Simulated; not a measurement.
All-electron atom: the argon ion Ar4+ in [Ne] 3s2 3p2. Method: Dirac Kohn-Sham, PBE, spin-unpolarised, spherical densities, finite nucleus; open shells fill j = l - 1/2 first; Fermi nuclear charge, rms radius 3.4274 fm; computed with a radial shooting solver on a logarithmic mesh with Libxc functionals.

Unscreened Slater integrals over Kohn-Sham orbitals (cm^-1). Large and small components are both included. Empty in this configuration: 3p3/2.

\begin{tabular}{lr}
integral & value \\ \hline
F0(3p1/2,3p1/2) & 148310 \\
F0(3p1/2,3s1/2) & 152600 \\
G1(3p1/2,3s1/2) & 102390 \\
F0(3p1/2,2p3/2) & 199790 \\
G2(3p1/2,2p3/2) & 16209 \\
F0(3p1/2,2p1/2) & 199950 \\
G0(3p1/2,2p1/2) & 15991 \\
F0(3p1/2,3p3/2) & 148030 \\
G2(3p1/2,3p3/2) & 75634 \\
F0(3s1/2,3s1/2) & 157380 \\
F0(3s1/2,2p3/2) & 207830 \\
G1(3s1/2,2p3/2) & 17314 \\
F0(3s1/2,2p1/2) & 207980 \\
G1(3s1/2,2p1/2) & 17314 \\
F0(3s1/2,3p3/2) & 152300 \\
G1(3s1/2,3p3/2) & 102170 \\
F0(2p3/2,2p3/2) & 535260 \\
F2(2p3/2,2p3/2) & 249310 \\
F0(2p3/2,2p1/2) & 536990 \\
G2(2p3/2,2p1/2) & 249410 \\
F0(2p3/2,3p3/2) & 199120 \\
F2(2p3/2,3p3/2) & 38963 \\
G0(2p3/2,3p3/2) & 15902 \\
G2(2p3/2,3p3/2) & 16221 \\
F0(2p1/2,2p1/2) & 538730 \\
F0(2p1/2,3p3/2) & 199280 \\
G2(2p1/2,3p3/2) & 16196 \\
F0(3p3/2,3p3/2) & 147750 \\
F2(3p3/2,3p3/2) & 75517 \\
\end{tabular}

Timing: the run behind this took 0.05 s of wall time on one thread (processor not recorded).
